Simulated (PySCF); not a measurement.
PySCF was given this input:
```python
from pyscf import gto, scf, dft

mol = gto.Mole()
mol.atom = '''
    F     2.529282   -0.243934   -0.307296
    C     1.239407   -0.405074   -0.224078
    C     0.362090   -1.382000   -0.390721
    C    -0.871561   -0.579725   -0.064962
    F    -1.556118   -0.926496    1.027296
    F    -1.756604   -0.392689   -1.046600
    C     0.155569    0.607324    0.141282
    F    -0.004415    1.636879   -0.701629
    F     0.197517    1.099225    1.387215
'''
mol.basis = '6-31g*'
mol.charge = 0
mol.spin = 1
mol.verbose = 4
mol.build()

mf = dft.UKS(mol)
mf.xc = 'camb3lyp'
mf = mf.density_fit(auxbasis='def2-universal-jkfit')
mf.kernel()
```

Task: What does this run give for the total energy, <S^2>, dipole moment, Mulliken (on the basis functions themselves) charges in atom order?

Result: 
```yaml
total_energy: -651.2593 Eh
"<S^2>": 0.760
dipole_moment: 1.19 D
Mulliken (on the basis functions themselves) charges in atom order: F1 -0.23, C2 0.29, C3 -0.06, C4 0.56, F5 -0.28, F6 -0.28, C7 0.54, F8 -0.28, F9 -0.28
```

These values belong to the state on which the SCF converged, which isn't shown to be the lowest.
